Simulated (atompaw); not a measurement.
Building the PAW (atompaw) potential for Au (Z = 79) (PBE, scalar-relativistic).

| Property | Result |
| --- | --- |
| Element | gold |
| Generator | atompaw 4.2.0.5 |
| Type | PAW |
| Functional | PBE |
| Relativity | scalar-relativistic |
| Frozen core | [Xe] 4f14 |
| Valence charge | 11 |
| Reference configuration | 5d10 6s0.5 6p0.5 |
| Partial waves | 6s (bound): rc 2.60 bohr; 6s channel at 0.4 Ry: rc 2.60 bohr; 6p (bound): rc 2.60 bohr; 6p channel at 1.05 Ry: rc 2.60 bohr; 5d (bound): rc 2.10 bohr; 5d channel at 2.05 Ry: rc 2.60 bohr; 5f channel at 0.25 Ry: rc 2.60 bohr; 5f channel at 1.6 Ry: rc 2.60 bohr |
| Local potential | ultrasoft scheme with l = 4 at 0 Ry, radius 1.85 bohr |
| Core correction | smooth core density matched at 2.25 bohr |
| Augmentation charge | sinc compensation charge, radius 2.20 bohr; PAW radius 2.60 bohr; waves and projectors: custom polynom2 7 10 vanderbiltortho |

All-electron outer shells of the reference configuration (PBE, scalar-relativistic, ld1.x):

```csv
shell,level (eV),outermost node (bohr),outermost maximum (bohr)
4f,-82.28,–,0.37
5p,-60.97,0.52,0.96
5d,-8.02,0.56,1.21
6s,-6.63,1.11,2.29
6p,-1.37,1.32,3.51
```

Results:

```
Cutoffs needed                                           : 21 Ry and 40 Ry (the cutoffs (Ry, on a coarse ladder) from which the occupation-weighted sum of valence levels, in a spherical-Bessel basis at the reference potential, stays within 10 and 1 mRy of its value at 400 Ry)
Ghost test                                               : ghost state, extra bound levels that the all-electron valence spectrum of the same l lacks: s at -11.3 eV; a true bound ghost makes a file unfit for plane-wave use (spherical-Bessel basis up to 400 Ry, 20 bohr box)
Lowest eigenvalue of the overlap operator                : 0.62 (d channel)
Overlap eigenvalues printed by atompaw (projector basis) : 0.192, 0.765, 0.855, 1.24, 168, 2.31e+03, 1.07e+04, 2.86e+04
Share of each valence orbital outside the PAW sphere     : 6s 52 %, 6p 88 %, 5d 9 %
```

Generation and tests took about 10 s on one core of a shared server CPU.
